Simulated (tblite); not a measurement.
Parent: `[CH2:1]=[CH:2][Si@@H:3]([OH:4])[SH:5]` with C1–C2–Si3–O4 150°, C2–Si3–O4–H 151°, C2–Si3–S5–H 58°, C2H6OSSi.

The geometries are computed with GFN2-xTB (gas phase). One conformer each, not checked by frequencies here.

```json
{"coordinate of the parent": "C1=C2", "value": "1.323 Å"}
{"coordinate of the parent": "C2–Si3", "value": "1.876 Å"}
{"coordinate of the parent": "Si3–O4", "value": "1.618 Å"}
{"coordinate of the parent": "Si3–S5", "value": "2.169 Å"}
{"coordinate of the parent": "C1–C2–Si3", "value": "124.7°"}
{"coordinate of the parent": "C2–Si3–O4", "value": "106.3°"}
{"coordinate of the parent": "C2–Si3–S5", "value": "110.7°"}
{"coordinate of the parent": "O4–Si3–S5", "value": "106.8°"}
```

How does the shared frame change in `[CH2:1]=[CH:2][Si@@H:3]([SH:4])[O:5][CH2:6][CH3:7]` with C1–C2–Si3–S4 61°, C2–Si3–S4–H 55°, C2–Si3–O5–C6 -170°, Si3–O5–C6–C7 156°, C4H10OSSi? Atoms pair as C1 = C1, C2 = C2, Si3 = Si3, O4 = O5, S5 = S4 (parent first).

```csv
parent,relative,value in the relative,change
C1=C2,C1=C2,1.323 Å,0.000
C2–Si3,C2–Si3,1.874 Å,-0.002
Si3–O4,Si3–O5,1.616 Å,-0.002
Si3–S5,Si3–S4,2.169 Å,0.000
C1–C2–Si3,C1–C2–Si3,123.8°,-0.9
C2–Si3–O4,C2–Si3–O5,102.0°,-4.3
C2–Si3–S5,C2–Si3–S4,112.5°,+1.8
O4–Si3–S5,O5–Si3–S4,110.1°,+3.3
```

No shared bond changes by more than 0.004 Å. Bonds of the relative outside the shared frame: O5–C6 1.404, C6–C7 1.520 Å. Point group C1 → C1.

How does the shared frame change in `[CH2:1]=[CH:2][Si@@H:3]([SH:4])[O:5][CH:6]1[CH2:7][CH2:8]1` with C1–C2–Si3–S4 86°, C2–Si3–S4–H -54°, C2–Si3–O5–C6 -164°, Si3–O5–C6–C7 -161°, C5H10OSSi? Atoms pair as C1 = C1, C2 = C2, Si3 = Si3, O4 = O5, S5 = S4 (parent first).

```csv
parent,relative,value in the relative,change
C1=C2,C1=C2,1.322 Å,-0.001
C2–Si3,C2–Si3,1.873 Å,-0.003
Si3–O4,Si3–O5,1.614 Å,-0.004
Si3–S5,Si3–S4,2.167 Å,-0.002
C1–C2–Si3,C1–C2–Si3,123.8°,-0.9
C2–Si3–O4,C2–Si3–O5,103.9°,-2.4
C2–Si3–S5,C2–Si3–S4,111.4°,+0.7
O4–Si3–S5,O5–Si3–S4,107.3°,+0.5
```

Of the parent's bonds, C2–Si3 and Si3–O4 change most and about equally (-0.004 to -0.003 Å). Bonds of the relative outside the shared frame: O5–C6 1.385, C6–C7 1.493, C7–C8 1.503, C6–C8 1.496 Å. Point group C1 → C1.

How does the shared frame change in `[CH2:1]=[CH:2][Si@@H:3]([SH:4])[O:5][C:6]([CH3:7])([CH3:8])[CH3:9]` with C1–C2–Si3–S4 -93°, C2–Si3–S4–H 138°, C2–Si3–O5–C6 77°, C6H14OSSi? Atoms pair as C1 = C1, C2 = C2, Si3 = Si3, O4 = O5, S5 = S4 (parent first).

```json
{"parent": "C1=C2", "relative": "C1=C2", "value in the relative": "1.325 Å", "change": "+0.002"}
{"parent": "C2–Si3", "relative": "C2–Si3", "value in the relative": "1.884 Å", "change": "+0.008"}
{"parent": "Si3–O4", "relative": "Si3–O5", "value in the relative": "1.610 Å", "change": "-0.008"}
{"parent": "Si3–S5", "relative": "Si3–S4", "value in the relative": "2.153 Å", "change": "-0.016"}
{"parent": "C1–C2–Si3", "relative": "C1–C2–Si3", "value in the relative": "124.8°", "change": "+0.1"}
{"parent": "C2–Si3–O4", "relative": "C2–Si3–O5", "value in the relative": "115.2°", "change": "+8.9"}
{"parent": "C2–Si3–S5", "relative": "C2–Si3–S4", "value in the relative": "108.2°", "change": "-2.5"}
{"parent": "O4–Si3–S5", "relative": "O5–Si3–S4", "value in the relative": "101.5°", "change": "-5.3"}
```

Of the parent's bonds, Si3–S5 changes most (-0.016 Å). Bonds of the relative outside the shared frame: O5–C6 1.416, C6–C7 1.530, C6–C8 1.526, C6–C9 1.530 Å. Point group C1 → C1.

How does the shared frame change in `[CH2:1]=[CH:2][CH2:3][O:4][Si@@H:5]([SH:6])[CH:7]=[CH2:8]` with C1–C2–C3–O4 -136°, C2–C3–O4–Si5 108°, C3–O4–Si5–S6 178°, O4–Si5–S6–H -10°, O4–Si5–C7–C8 4°, C5H10OSSi? Atoms pair as C1 = C8, C2 = C7, Si3 = Si5, O4 = O4, S5 = S6 (parent first).

```tsv
parent	relative	value in the relative	change
C1=C2	C8=C7	1.325 Å	+0.002
C2–Si3	C7–Si5	1.881 Å	+0.005
Si3–O4	Si5–O4	1.619 Å	+0.001
Si3–S5	Si5–S6	2.147 Å	-0.022
C1–C2–Si3	C8–C7–Si5	125.7°	+1.0
C2–Si3–O4	C7–Si5–O4	117.0°	+10.7
C2–Si3–S5	C7–Si5–S6	108.7°	-2.0
O4–Si3–S5	O4–Si5–S6	101.0°	-5.8
```

Of the parent's bonds, Si3–S5 changes most (-0.022 Å). Bonds of the relative outside the shared frame: C1=C2 1.319, C2–C3 1.497, C3–O4 1.405 Å. Point group C1 → C1.

How does the shared frame change in `[CH2:1]=[CH:2][Si@H:3]([SH:4])[O:5][CH3:6]` with C1–C2–Si3–S4 -67°, C2–Si3–S4–H -46°, C2–Si3–O5–C6 170°, C3H8OSSi? Atoms pair as C1 = C1, C2 = C2, Si3 = Si3, O4 = O5, S5 = S4 (parent first).

```json
{"parent": "C1=C2", "relative": "C1=C2", "value in the relative": "1.323 Å", "change": "0.000"}
{"parent": "C2–Si3", "relative": "C2–Si3", "value in the relative": "1.873 Å", "change": "-0.003"}
{"parent": "Si3–O4", "relative": "Si3–O5", "value in the relative": "1.620 Å", "change": "+0.002"}
{"parent": "Si3–S5", "relative": "Si3–S4", "value in the relative": "2.171 Å", "change": "+0.002"}
{"parent": "C1–C2–Si3", "relative": "C1–C2–Si3", "value in the relative": "123.6°", "change": "-1.1"}
{"parent": "C2–Si3–O4", "relative": "C2–Si3–O5", "value in the relative": "102.3°", "change": "-4.0"}
{"parent": "C2–Si3–S5", "relative": "C2–Si3–S4", "value in the relative": "111.7°", "change": "+1.0"}
{"parent": "O4–Si3–S5", "relative": "O5–Si3–S4", "value in the relative": "109.9°", "change": "+3.1"}
```

No shared bond changes by more than 0.004 Å. Bonds of the relative outside the shared frame: O5–C6 1.399 Å. Point group C1 → C1.

Time and hardware: 6 timed runs behind this (GFN2-xTB geometry optimisation; inputs of 11 to 23 atoms) took 1.3 to 11 s of wall time each (median 6.5 s), on one thread of Intel Xeon at 2.5 GHz. The hosts were shared with other jobs, which can slow a run.
